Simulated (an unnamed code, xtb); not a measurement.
**Relative energy of two isomers of C2H2GaN**

We compare a, `C#C[NH][Ga]`, a singlet, with b, `C=C=[N][Ga]`, a singlet. Both are isolated molecules in the gas phase, relaxed with B3LYP-D3(BJ)/def2-SVP.

**Question.** Estimate which is lower in electronic energy at CCSD(T)/def2-TZVP, and by roughly how much.

**Answer.** The CCSD(T)/def2-TZVP calculation puts structure b lower, by 79.0 kJ/mol.

The same difference at several levels:

```json
{"level": "GFN2-xTB", "geometry": "GFN2-xTB", "E(b) − E(a) (kJ/mol)": "−85.0", "departure from the last row (kJ/mol)": "−6.0", "job, with rough time for the two": "optimisation"}
{"level": "HF/STO-3G", "geometry": "GFN2-xTB", "E(b) − E(a) (kJ/mol)": "−89.6", "departure from the last row (kJ/mol)": "−10.6", "job, with rough time for the two": "single point, 1.2 s"}
{"level": "r2SCAN-D4/def2-SVP", "geometry": "GFN2-xTB", "E(b) − E(a) (kJ/mol)": "−103.7", "departure from the last row (kJ/mol)": "−24.8", "job, with rough time for the two": "single point, 2.5 s"}
{"level": "B3LYP-D3(BJ)/def2-SVP", "geometry": "B3LYP-D3(BJ)/def2-SVP", "E(b) − E(a) (kJ/mol)": "−93.5", "departure from the last row (kJ/mol)": "−14.6", "job, with rough time for the two": "optimisation, 20 s"}
{"level": "HF/def2-TZVP", "geometry": "B3LYP-D3(BJ)/def2-SVP", "E(b) − E(a) (kJ/mol)": "−89.2", "departure from the last row (kJ/mol)": "−10.2", "job, with rough time for the two": "part of the CCSD(T) run"}
{"level": "MP2/def2-TZVP", "geometry": "B3LYP-D3(BJ)/def2-SVP", "E(b) − E(a) (kJ/mol)": "−74.9", "departure from the last row (kJ/mol)": "+4.1", "job, with rough time for the two": "part of the CCSD(T) run"}
{"level": "CCSD(T)/def2-TZVP", "geometry": "B3LYP-D3(BJ)/def2-SVP", "E(b) − E(a) (kJ/mol)": "−79.0", "departure from the last row (kJ/mol)": "", "job, with rough time for the two": "single point, 63 s"}
```

As drawn, b has 1 C=C, 1 C=N, 1 C–H in place of 1 C≡C, 1 C–N, 1 N–H.

The levels shown agree on the order. The largest departure from CCSD(T)/def2-TZVP is that of r2SCAN-D4/def2-SVP, 24.8 kJ/mol.

With harmonic frequencies from B3LYP-D3(BJ)/def2-SVP (ideal gas, rigid rotor, one conformer each, 298.15 K, 1 atm): the zero-point term adds −2.2 kJ/mol; ΔH is −80.1 and ΔG −79.7 kJ/mol.

The correlated steps freeze 12 core orbitals; the filled d shell of Ga is correlated, in a basis made for valence electrons. Run with the unnamed code, xtb 6.7.1; the last row on 2 threads of Arm Neoverse V1 on a shared host.
